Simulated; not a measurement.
Exchange energies: the exact (Fock) value of the Kohn-Sham orbitals and density-functional approximations, as 100 (|E| - |E exact|)/|E exact|, negative where the magnitude is too small. Species: Ac2+ [Rn] 7s1; No [Rn] 5f14 7s2; He [He]; S4+ [Ne] 3s2; O4+ [He] 2s2. All-electron calculation, non-relativistic Kohn-Sham, exchange-only B88, spin-polarised, spherical densities, point nucleus. Program: a radial shooting solver on a logarithmic mesh with Libxc functionals. Every spin shell is full or empty, so the densities are truly spherical. Functionals are evaluated on that one density, not self-consistently.

functional,Ac2+,No,He,S4+,O4+
exact (hartree),-408.037,-511.660,-1.01216,-23.4958,-5.94637
LDA,-3.67,-3.36,-13.60,-8.18,-12.69
B88,+0.02,+0.10,+0.38,+0.05,-0.13
PBE,-0.38,-0.29,-0.74,-0.50,-0.93
revPBE,-0.30,-0.22,+0.74,-0.05,+0.27
PW86,-0.46,-0.42,+1.20,+0.61,+0.75
OPTX,+1.96,+2.22,+0.41,+0.03,-0.01
WC,-0.63,-0.51,-2.88,-1.61,-2.97
AM05,-3.49,-3.20,-10.33,-7.11,-10.02
revTPSS,-0.93,-0.84,+0.62,-0.41,+0.31
r2SCAN,-0.24,-0.21,+0.72,-0.02,-0.44
Tao-Mo,-0.87,-0.78,+0.96,-0.08,+0.68
MVS,+0.02,+0.05,+0.78,-0.31,-0.63

Cost: 5 timed runs behind this took 0.12 to 0.52 s of wall time each (median 0.19 s), on one thread (processor not recorded).
